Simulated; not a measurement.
Polarisabilities and homonuclear dispersion coefficients (atomic units). Code: a radial shooting solver on a logarithmic mesh with Libxc functionals. Model: non-relativistic Kohn-Sham, LDA (Slater exchange, VWN5 correlation), spin-polarised, spherical densities, point nucleus; open shells are filled with parallel spins first (spin-orbit coupling, left out, can overturn this in heavy ions). Response by self-consistent Sternheimer equations with the Hartree and adiabatic LDA kernel. For heavy and open-shell atoms this level of theory can miss by tens of per cent. "Uncoupled" leaves out the induced potential. Quadrupole and octupole values are given only where no p, d or f shell is open. The Sternheimer factor gamma scales a distant field gradient at the nucleus by 1 - gamma.

| species | configuration | alpha1 (bohr^3) | alpha1, uncoupled | alpha2 (bohr^5) | alpha3 (bohr^7) | C6 | C8 | Sternheimer gamma | recommended alpha1 |
|---|---|---|---|---|---|---|---|---|---|
| Nb3+ | [Kr] 4d2 | 5.832 | 8.329 | - | - | 25.46 | - | - | - |
| Ar2+ | [Ne] 3s2 3p4 | 4.838 | 7.844 | - | - | 16.96 | - | - | - |
| Ar | [Ar] | 12.00 | 17.96 | 61.51 | 691.2 | 70.44 | 1904 | -32.9 | 11.083 +/- 0.007 |
| Mo3+ | [Kr] 4d3 | 5.677 | 8.106 | - | - | 25.51 | - | - | - |
| Li+ | [He] | 0.2150 | 0.2298 | 0.1429 | 0.2338 | 0.09114 | 0.3328 | 0.262 | - |
| He | [He] | 1.658 | 1.807 | 3.577 | 18.62 | 1.864 | 21.44 | 0.435 | 1.38375 +/- 2e-05 |
| Nb+ | [Kr] 4d4 | 26.16 | 36.35 | - | - | 168.6 | - | - | - |
| Ti+ | [Ar] 3d2 4s1 | 43.68 | 60.28 | - | - | 269.2 | - | - | - |

Recommended values: Schwerdtfeger and Nagle, table of static dipole polarisabilities (2023 update), measured or computed.

Beside tabulated values, note that relativity, absent from the non-relativistic runs, is large for the heavy elements.

Timing: 8 timed runs behind this took 0.11 to 1.1 s of wall time each (median 0.63 s), on one thread (processor not recorded).
